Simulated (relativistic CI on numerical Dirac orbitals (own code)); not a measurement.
Radial Dirac CI calculation of Si5+.

Command:

```sh
python run_levels.py task.json out
```

Input:

```
atom Si  Z=14  charge=5  electrons=9
nucleus A=28  rms_radius_fm=3.1224
hamiltonian dirac-coulomb  breit=on  qed=on  c_scale=10
orbitals kli  potential=per-configuration
slater_scale 1
correlation none
mixing on
grid step=0.0125 r_max=17.1
scf mixing=0.4 start=green max_iterations=150 tolerance=2e-08 node_fill=0.05
configurations
  [He] 2s2 2p5
  [He] 2s 2p6
  [He] 2s2 2p4 3s
  [He] 2s2 2p4 3p
  [He] 2s2 2p4 3d
end
```

Output:

```
SCF 1: [He] 2s2 2p5
 iter      energy (Ha)   residual   last orbital (Ha)
    1      -274.750510   1.53e+00    -12.57415
    2      -277.943109   7.83e-01    -10.00346
    3      -279.096297   5.18e-02     -7.61684
    4      -279.103945   3.58e-02     -7.78434
    5      -279.105868   3.22e-04     -7.67625
    6      -279.105868   1.40e-04     -7.67583
    7      -279.105868   9.39e-06     -7.67536
    8      -279.105868   3.25e-07     -7.67539
    9      -279.105868   4.18e-08     -7.67539
   10      -279.105868   3.58e-10     -7.67539
SCF 2: [He] 2s 2p6
 iter      energy (Ha)   residual   last orbital (Ha)
    1      -272.314832   1.58e+00    -12.57415
    2      -275.920615   8.04e-01     -9.88669
    3      -277.188037   5.56e-02     -7.45780
    4      -277.199323   2.71e-02     -7.60213
    5      -277.199792   4.99e-04     -7.51355
    6      -277.199797   2.68e-04     -7.51573
    7      -277.199798   1.01e-05     -7.51497
    8      -277.199798   4.35e-06     -7.51499
    9      -277.199798   4.40e-08     -7.51500
   10      -277.199798   1.88e-08     -7.51500
SCF 3: [He] 2s2 2p4 3s
 iter      energy (Ha)   residual   last orbital (Ha)
    1      -271.549088   1.38e+00     -3.89569
    2      -273.686255   7.22e-01     -3.43255
    3      -274.491789   2.92e-02     -3.00245
    4      -274.493707   2.16e-02     -2.99810
    5      -274.494395   6.72e-04     -2.97597
    6      -274.494395   1.65e-04     -2.97593
    7      -274.494395   3.20e-06     -2.97579
    8      -274.494395   5.91e-07     -2.97579
      ... 12 steps not shown
SCF 5: [He] 2s2 2p4 3d
 iter      energy (Ha)   residual   last orbital (Ha)
    1      -270.451219   1.39e+00     -2.98652
    2      -272.782600   7.19e-01     -2.49610
    3      -273.604160   3.36e-02     -2.12435
    4      -273.607701   2.17e-02     -2.11724
    5      -273.608263   9.45e-04     -2.09633
    6      -273.608260   1.27e-04     -2.09620
    7      -273.608263   1.75e-05     -2.09602
    8      -273.608263   9.64e-07     -2.09603
    9      -273.608263   2.93e-07     -2.09603
   10      -273.608263   5.04e-09     -2.09603
orbital energies (Ha): 1s -70.0580  2s -9.2245  2p1/2 -7.6757  2p3/2 -7.6754
configuration averages (Ha): Dirac-Coulomb, Breit, QED
  2s2 2p5                       -279.105868    0.000524    0.031258
  2s 2p6                        -277.199798    0.000527    0.030082
  2s2 2p4 3s                    -274.494395    0.000507    0.031613
  2s2 2p4 3p                    -274.100589    0.000507    0.031407
  2s2 2p4 3d                    -273.608263    0.000504    0.031418
levels: no., configuration, term, J, E (cm-1), weight
   1 2s2 2p5                2P*  3/2              0.0  1.00
   2 2s2 2p5                2P*  1/2             51.7  1.00
   3 2s 2p6                 2S   1/2         413423.7  0.99
   4 2s2 2p4 3s             4P   5/2         984088.9  1.00
   5 2s2 2p4 3s             4P   3/2         984121.5  1.00
   6 2s2 2p4 3s             4P   1/2         984140.3  1.00
   7 2s2 2p4 3s             2P   3/2         998931.1  1.00
   8 2s2 2p4 3s             2P   1/2         998969.7  1.00
   9 2s2 2p4 3s             2D   5/2        1035111.5  1.00
  10 2s2 2p4 3s             2D   3/2        1035111.7  1.00
  11 2s2 2p4 3p             4P*  5/2        1061943.5  1.00
  12 2s2 2p4 3p             4P*  3/2        1061957.0  1.00
  13 2s2 2p4 3p             4P*  1/2        1061965.6  1.00
  14 2s2 2p4 3p             4D*  7/2        1070303.1  1.00
lowest total energy -279.074886 Ha
end: converged
```

Against the reference input this run has: speed of light × 10. The reference run ends at -279.640750 Ha with Breit and QED terms. With a changed speed of light or nuclear radius the levels are not those of the real ion, and the QED model is not rescaled.
